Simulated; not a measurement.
A set of 12 reactions (ligand exchange), with CCSD(T)/CBS values in kJ/mol:

| reaction | ΔE |
| --- | --- |
| `[BH2][GeH2][CH2][SiH3]` + `OB(O)Br` → `OB(Br)O[SiH3]` + `[BH2][GeH2][CH3]` | -86.6 |
| `BC(=C)Br` + `C=C[NH][GeH3]` → `B[N]([GeH3])C=C` + `C=CBr` | -121.1 |
| `C[Si](C)(F)[GaH2]` + H–F → `C[Si](C)(F)F` + `[GaH3]` | -158.2 |
| `OC([SiH3])BF` + `[BH2][AlH][OH]` → `[BH2][AlH][O][SiH3]` + `OCBF` | -117.3 |
| `[SiH3]C#C[O][GeH3]` + `CSS` → `CS[S][GeH3]` + `OC#C[SiH3]` | -6.5 |
| `BC([SiH3])[SiH2]F` + `OC(O)F` → `OC(F)O[SiH2]F` + `BC[SiH3]` | -86.4 |
| `[NH2][AlH][CH]([SiH3])Cl` + `[AlH2][NH][SiH3]` → `[AlH2][N]([SiH3])[SiH3]` + `[NH2][AlH][CH2]Cl` | -50.5 |
| `NB([SiH3])C[SiH3]` + `O[SiH2][SiH3]` → `[SiH3]O[SiH2][SiH3]` + `CB(N)[SiH3]` | -98.7 |
| `[CH3][SnH2][CH2][AlH2]` + H₂Se → `[AlH2][SeH]` + `[CH3][SnH2][CH3]` | -113.2 |
| `SB(S)Br` + `O[SiH3]` → `[SiH3]OB(S)S` + HBr | -40.7 |
| `[NH2][GeH2][SiH2]O` + H–F → `[NH2][GeH2][F]` + `O[SiH3]` | -62.4 |
| `[BH2][GaH][F]` + `C=C([SiH3])S` → `BSC(=C)[SiH3]` + `[F][GaH2]` | -119.2 |

Program: an electronic-structure code. Geometries: PBE0-D4/def2-TZVP. ΔE: electronic, gas phase. CBS: MP2 limit from def2 TZ/QZ plus the TZ coupled-cluster correction, frozen cores. This one scheme is used for every species. DFT in def2-TZVPP. B3LYP here is the variant with VWN-RPA as its local correlation; programs differ in this. def2 core potentials past Kr. For Br, Ga, Ge, Se, Sn outer-core shells are correlated without core-valence functions, which leaves a few kJ/mol of doubt a bond. Scalar relativity is left out up to krypton. Each species was taken in one conformer, which may not be the lowest. Close contacts that the SMILES don't draw, and that count in the energies: Cl···Al 2.70 Å in `[NH2][AlH][CH2]Cl`.

(1) Give the mean, mean absolute and largest difference (level minus CCSD(T)/CBS, kJ/mol) for: PBE-D4, PBE0-D4, ωB97X-V, B2PLYP, PBE, r2SCAN, PBE0, B3LYP, CCSD(T)/def2-TZVPP, HF/def2-QZVPP, MP2/def2-QZVPP, SCS-MP2/def2-QZVPP, HF/CBS(def2), CCSD/CBS(def2). (An estimate is asked.)

The largest T1 diagnostic in the set is 0.014, for `[F][GaH2]` (customary mark 0.02).

CCSD(T)/CBS is a level of theory with its own doubt, and the functionals carry their triple-zeta basis error, so these figures describe this set and don't rank the functionals.

Results:

(1) Computed: 
```json
{"level": "PBE-D4", "mean": "7.7", "mean absolute": "9.8", "largest": "19.8"}
{"level": "PBE0-D4", "mean": "4.3", "mean absolute": "6.4", "largest": "10.1"}
{"level": "ωB97X-V", "mean": "-1.3", "mean absolute": "3.6", "largest": "-12.0"}
{"level": "B2PLYP", "mean": "-4.1", "mean absolute": "6.3", "largest": "-15.7"}
{"level": "PBE", "mean": "6.7", "mean absolute": "8.1", "largest": "17.4"}
{"level": "r2SCAN", "mean": "-1.1", "mean absolute": "3.7", "largest": "-10.3"}
{"level": "PBE0", "mean": "3.4", "mean absolute": "5.0", "largest": "8.4"}
{"level": "B3LYP", "mean": "-3.8", "mean absolute": "7.9", "largest": "-16.7"}
{"level": "CCSD(T)/def2-TZVPP", "mean": "-1.0", "mean absolute": "2.2", "largest": "-5.3"}
{"level": "HF/def2-QZVPP", "mean": "-16.3", "mean absolute": "24.1", "largest": "-54.6"}
{"level": "MP2/def2-QZVPP", "mean": "-1.5", "mean absolute": "2.8", "largest": "-8.4"}
{"level": "SCS-MP2/def2-QZVPP", "mean": "-4.1", "mean absolute": "5.9", "largest": "-17.5"}
{"level": "HF/CBS(def2)", "mean": "-16.5", "mean absolute": "24.3", "largest": "-55.0"}
{"level": "CCSD/CBS(def2)", "mean": "-1.7", "mean absolute": "3.2", "largest": "-5.5"}
```

Wall-clock times of runs on species here (2 to 15 atoms): PBE-D4/def2-TZVPP single point (46 runs), 0.2 to 9.5 s each on 2 to 4 threads, plus one NVIDIA H100 GPU for 2 of the runs; PBE0-D4/def2-TZVPP single point (46 runs), 0.15 to 9 s each on 2 to 4 threads, plus one NVIDIA H100 GPU for 2 of the runs; CCSD(T)/def2-QZVPP single point (7 runs), 0.75 to 29 s each on 2 threads, plus one NVIDIA H100 GPU for 3 of the runs; MP2/def2-QZVPP single point (39 runs), 4.3 to 43 s each on 2 to 4 threads, plus one NVIDIA H100 GPU for 4 of the runs; CCSD(T)/def2-TZVPP single point (46 runs), 0.25 s to 12 min each on 2 to 4 threads, plus one NVIDIA H100 GPU for 7 of the runs; PBE0-D4/def2-TZVP vibrational analysis (34 runs), 1.2 s to 3.9 min each on 2 to 4 threads, plus one NVIDIA H100 GPU for 2 of the runs. They ran on various AMD EPYC, Arm Neoverse and Intel Xeon processors (where recorded). Some hosts and some GPUs were shared with other jobs. The program was a development build.
